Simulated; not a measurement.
A set of 12 reactions (ligand exchange), with CCSD(T)/CBS values in kJ/mol:

| reaction | ΔE |
| --- | --- |
| `CO[SiH](O)F` + `C=N` → `C=N[SiH](O)F` + CH₃OH | 68.1 |
| `C[O][Ti]([OH])([O]C)[O]C` + CH₃SH → `C[O][Ti]([OH])([O]C)[S]C` + CH₃OH | 24.2 |
| `O[SiH2][CH2][ZnH]` + `O[SiH3]` → `[SiH3][O][ZnH]` + `C[SiH2]O` | -69.9 |
| `O[SiH2]C#[C][GeH3]` + `N[Si](O)(F)F` → `O[SiH2]N[Si](O)(F)F` + `C#[C][GeH3]` | -32.6 |
| `O[SiH2][SiH](Cl)Cl` + `OC(F)(F)F` → `FC(F)(F)O[SiH](Cl)Cl` + `O[SiH3]` | -97.0 |
| `[SiH3]C1=C[SiH2]1` + `NBO` → `OBN[SiH3]` + `C1=C[SiH2]1` | -25.5 |
| `[OH][GeH]([F])[SiH3]` + `C=C[Si](N)(O)Cl` → `C=C[Si](N)(Cl)O[SiH3]` + `[OH][GeH2][F]` | -93.9 |
| `F[SiH2][GeH2][SiH3]` + `BO[SiH2]S` → `BO[SiH2]S[SiH3]` + `F[SiH2][GeH3]` | -39.0 |
| `[CH3][GeH]([NH2])[F]` + H₂S → `[CH3][GeH]([F])[SH]` + NH₃ | -31.3 |
| `F[SiH2][GeH2][SiH3]` + `O=CO` → `O=CO[SiH2]F` + `[SiH3][GeH3]` | -81.0 |
| `N[SiH2]N` + `N[Si](O)(O)O` → `N[SiH2]O[Si](N)(O)O` + NH₃ | -68.5 |
| `OBC[SiH3]` + `N=C(N)O` → `N/C(O)=N\[SiH3]` + `CBO` | -58.3 |

Computed with an electronic-structure code on PBE0-D4/def2-TZVP structures; ΔE is electronic, products minus reactants. CCSD(T)/CBS is the MP2 limit (def2-TZVPP, def2-QZVPP) plus CCSD(T) − MP2 in def2-TZVPP, frozen cores. This one scheme is used for every species. DFT in def2-TZVPP. B3LYP here is the variant with VWN-RPA as its local correlation; programs differ in this. For Ge, Ti outer-core shells are correlated without core-valence functions, which leaves a few kJ/mol of doubt a bond. Scalar relativity is left out up to krypton. Each species was taken in one conformer, which may not be the lowest.

(1) Give the mean, mean absolute and largest difference (level minus CCSD(T)/CBS, kJ/mol) for: PBE-D4, r2SCAN-D4, PBE0-D4, B3LYP-D4, ωB97M-V, PBE, PBE0, HF/def2-TZVPP, SCS-MP2/def2-TZVPP, CCSD(T)/def2-TZVPP, MP2/def2-QZVPP, SCS-MP2/def2-QZVPP, HF/CBS(def2), MP2/CBS(def2). (An estimate is asked.)

The largest T1 diagnostic in the set is 0.022, for `C[O][Ti]([OH])([O]C)[S]C` (customary mark 0.02).

CCSD(T)/CBS is a level of theory with its own doubt, and the functionals carry their triple-zeta basis error, so these figures describe this set and don't rank the functionals.

Answers

(1) Computed: 
```csv
level,mean,mean absolute,largest
PBE-D4,8.0,10.6,26.5
r2SCAN-D4,1.6,3.2,6.4
PBE0-D4,5.1,7.0,18.7
B3LYP-D4,0.2,2.9,7.0
ωB97M-V,0.0,2.2,7.4
PBE,9.8,12.1,27.7
PBE0,6.7,8.4,18.9
HF/def2-TZVPP,-5.5,12.5,25.5
SCS-MP2/def2-TZVPP,-2.7,4.5,-11.4
CCSD(T)/def2-TZVPP,0.4,1.8,4.2
MP2/def2-QZVPP,-3.0,3.3,-7.9
SCS-MP2/def2-QZVPP,-3.3,4.6,-12.0
HF/CBS(def2),-6.7,13.8,-28.4
MP2/CBS(def2),-2.7,3.5,-8.1
```

Wall-clock times of runs on species here (3 to 18 atoms): PBE-D4/def2-TZVPP single point (44 runs), 0.2 to 13 s each on 2 to 5 threads, plus one NVIDIA H100 GPU for 7 of the runs; r2SCAN-D4/def2-TZVPP single point (44 runs), 0.45 to 16 s each on 2 to 5 threads, plus one NVIDIA H100 GPU for 7 of the runs; MP2/def2-QZVPP single point (32 runs), 3.6 to 48 s each on 2 to 5 threads, plus one NVIDIA H100 GPU for 7 of the runs; PBE0-D4/def2-TZVP vibrational analysis (33 runs), 2.9 s to 5.1 min each on 2 to 4 threads. They ran on various AMD EPYC, Arm Neoverse and Intel Xeon processors (where recorded). Some hosts and some GPUs were shared with other jobs. The program was a development build.
